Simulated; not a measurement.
Frontier orbitals of C$_{3}$H$_{10}$FNO$_{3}$W, SMILES `C[N]=[W]([OH])([F])([O]C)[O]C`.

Cartesian coordinates in Å:
```
C -1.7273 2.0174 1.4262
N -1.1932 0.9339 0.6917
W -0.6062 -0.5489 0.0340
O -0.6799 -2.1110 1.1716
F -2.2245 -1.3069 -0.6431
O -0.0547 -0.2986 -1.7471
C 0.6025 0.7552 -2.3978
O 1.1721 -0.4184 0.6715
C 2.1647 -1.4074 0.6426
H -2.7115 1.7646 1.8331
H -1.8331 2.9008 0.7893
H -1.0654 2.2716 2.2608
H -1.4762 -2.6410 1.0798
H -0.0236 1.6526 -2.4112
H 1.5438 0.9909 -1.8890
H 0.8171 0.4557 -3.4263
H 1.8223 -2.2960 1.1833
H 3.0678 -1.0190 1.1191
H 2.4053 -1.6953 -0.3885
```

The species carries charge 0 and has multiplicity 1. Correlated methods include outer-core shells of W, which these sets cover unevenly. W takes the def2 core potential. The geometry is a stationary point of PBE0-D4/def2-TZVP. It is one conformer, not always the lowest. Basis def2-TZVPP, the Gaussian-basis code of the program.

| functional | HOMO (eV) | LUMO (eV) |
| --- | --- | --- |
| BHLYP | -8.90 | -0.74 |

(1) Give HOMO and LUMO (eV) with LDA (SPW92), PBE, revPBE, BLYP, r2SCAN, B97M-V, PBE0, B3LYP, r2SCANh, r2SCAN0, HSE06 (plane-wave form), CAM-B3LYP, LC-ωPBE, ωB97X-V, ωB97M-V, HF. (Best estimate.)

## Answers

(1) The program gave:
| functional | HOMO | LUMO |
| --- | --- | --- |
| LDA (SPW92) | -6.31 | -2.69 |
| PBE | -6.16 | -2.48 |
| revPBE | -6.10 | -2.40 |
| BLYP | -6.05 | -2.39 |
| r2SCAN | -6.45 | -2.41 |
| B97M-V | -6.56 | -2.43 |
| PBE0 | -7.58 | -1.71 |
| B3LYP | -7.35 | -1.94 |
| r2SCANh | -6.98 | -2.12 |
| r2SCAN0 | -7.78 | -1.65 |
| HSE06 (plane-wave form) | -7.18 | -2.09 |
| CAM-B3LYP | -8.95 | -0.60 |
| LC-ωPBE | -10.25 | 0.60 |
| ωB97X-V | -9.93 | 0.50 |
| ωB97M-V | -9.86 | 0.44 |
| HF | -10.88 | 2.14 |

B3LYP here is the variant with VWN-RPA as its local correlation; programs differ in this. LC-ωPBE has ω = 0.4 bohr⁻¹. Positive LUMOs are unbound and depend on the basis.

Wall times of runs on this molecule (19 atoms): PBE0-D4/def2-TZVPP single point, 2.5 s; LC-wPBE/def2-TZVPP single point, 3.6 s; wB97X-V/def2-TZVPP single point, 4.8 s; B97M-V/def2-TZVPP single point, 4.9 s; wB97M-V/def2-TZVPP single point, 5.5 s; PBE0-D4/def2-TZVP relaxation, 83 s. They ran on one NVIDIA H100 GPU, with 4 threads of AMD EPYC 7R13. The hosts and some GPUs were shared with other jobs. The program was a development build.
